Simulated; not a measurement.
Reactions of `N[BH][Al]([Cl])[Cl]`.

Program: an electronic-structure code. Geometries: PBE0-D4/def2-TZVP. ΔE: electronic, gas phase. CCSD(T)/CBS is the MP2 limit (def2-TZVPP, def2-QZVPP) plus CCSD(T) − MP2 in def2-TZVPP, frozen cores. This one scheme is used for every species. Double bonds are as drawn, so ΔE can hold a change between cis and trans. Functionals use def2-TZVPP. B3LYP here is the variant with VWN-RPA as its local correlation; programs differ in this. For Ge outer-core shells are correlated without core-valence functions, which leaves a few kJ/mol of doubt a bond. Scalar relativity is left out up to krypton. One conformer a species, not always the lowest.

| reaction | r2SCAN-D4 (eV) | MP2/CBS(def2) (eV) | B3LYP-D4 (eV) | HF/CBS(def2) (eV) |
| --- | --- | --- | --- | --- |
| `N[BH][Al]([Cl])[Cl]` + `CBN` → `CBNBN` + `[Cl][AlH][Cl]` | -0.91 | -0.98 | -0.91 | -1.12 |
| `N[BH][Al]([Cl])[Cl]` + `CCN` → `CCNBN` + `[Cl][AlH][Cl]` | -1.15 | -1.20 | -1.15 | -1.30 |
| `N[BH][Al]([Cl])[Cl]` + NH₃ → `NBN` + `[Cl][AlH][Cl]` | -1.09 | -1.11 | -1.08 | -1.29 |
| `N[BH][Al]([Cl])[Cl]` + `[SiH3][SiH2]Cl` → `NB[SiH2]Cl` + `[SiH3][Al]([Cl])[Cl]` | -0.12 | -0.11 | -0.10 | -0.15 |
| `N[BH][Al]([Cl])[Cl]` + `C/C=C\F` → `C/C=C\BN` + `[F][Al]([Cl])[Cl]` | -2.79 | -3.06 | -2.76 | -2.94 |
| `N[BH][Al]([Cl])[Cl]` + `[SH][GeH3]` → `N[BH][GeH3]` + `[SH][Al]([Cl])[Cl]` | -0.83 | -0.88 | -0.76 | -0.75 |

Problem. Give the CCSD(T)/CBS values in the same order. (Estimate.)

Solution. Computed: -0.92, -1.13, -1.04, -0.11, -2.89, -0.84 eV.

Largest T1 diagnostic: 0.013, for `N[BH][GeH3]`.

Wall times of runs on species here (4 to 14 atoms): PBE0-D4/def2-TZVPP single point (17 runs), 0.46 to 7 s each; r2SCAN-D4/def2-TZVPP single point (17 runs), 1 to 12 s each; MP2/def2-QZVPP single point (14 runs), 4.8 to 32 s each; PBE0-D4/def2-TZVP vibrational analysis (15 runs), 7.5 s to 3.5 min each. They ran on 2 to 4 threads of various AMD EPYC, Arm Neoverse and Intel Xeon processors (where recorded). Some hosts were shared with other jobs. The program was a development build.
